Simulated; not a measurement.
`C=C[CH2][Al]([F])[F]` → `C=[CH][Al]([F])[F]` + `[CH2]` (triplet) at 400 K and 1 bar (formal loss of a carbene).

Program: an electronic-structure code. Geometries: PBE0-D4/def2-TZVP. ΔE: electronic, gas phase. CCSD(T)/CBS is the MP2 limit (def2-TZVPP, def2-QZVPP) plus CCSD(T) − MP2 in def2-TZVPP, frozen cores. This one scheme is used for every species. Triplets are unrestricted, without spin–orbit coupling. One conformer a species, not always the lowest.

| species | CCSD(T)/CBS energy (Eh) | H − E (kJ/mol) | S (J/(mol·K)) |
| --- | --- | --- | --- |
| `C=C[CH2][Al]([F])[F]` | -558.91415 | 232.2 | 397.2 |
| `C=[CH][Al]([F])[F]` | -519.65388 | 153.4 | 362.8 |
| `[CH2]` (triplet) | -39.09499 | 59.0 | 205.7 |

H − E and S are ideal-gas, rigid-rotor, harmonic terms from PBE0-D4/def2-TZVP, for one conformer and one mirror image of each species, with the whole ground term of open shells counted as degenerate. 1 Eh = 2625.50 kJ/mol, R = 8.31446 J/(mol·K).

**Question.** By hand: ΔE, ΔH, ΔS and ΔG.

**Answer.** ΔE = (-519.65388) + (-39.09499) − (-558.91415) = 0.16528 Eh = 433.9 kJ/mol. Δ(H − E) = 153.4 + 59.0 − 232.2 = -19.8, so ΔH = 414.1 kJ/mol. ΔS = 362.8 + 205.7 − 397.2 = 171.3 J/(mol·K). ΔG = 414.1 − 400 × (171.3)/1000 = 345.6 kJ/mol.

**Question.** By hand: the equilibrium constant, and the temperature at which ΔG would vanish if ΔH and ΔS stayed fixed.

**Answer.** log₁₀ K = −ΔG/(RT ln 10) = -45.1. ΔG = 0 at ΔH/ΔS = 2417 K.

The number of gas molecules changes by +1, which sets the sign of ΔS. A doubt of 5 kJ/mol in ΔE shifts log₁₀ K by 0.7 here. Other conformers and mirror images would add mixing entropy, several J/(mol·K) or more a flexible species. A triplet takes part, so the spin changes. These are equilibria of isolated gas molecules and say nothing of rates. Largest T1 diagnostic: 0.013 (customary marks: 0.02 for closed shells, 0.045 for open ones).

Wall-clock times of runs on species here (3 to 11 atoms): PBE0-D4/def2-TZVPP single point (3 runs), 0.5 to 3 s each; MP2/def2-QZVPP single point (2 runs), 20 to 23 s each; PBE0-D4/def2-TZVP relaxation (3 runs), 2.4 to 45 s each; PBE0-D4/def2-TZVP vibrational analysis (3 runs), 1.9 s to 2.7 min each. They ran on 2 to 4 threads of AMD EPYC 7R13 or Arm Neoverse V2 (where recorded). Some hosts were shared, and the program was a development build.
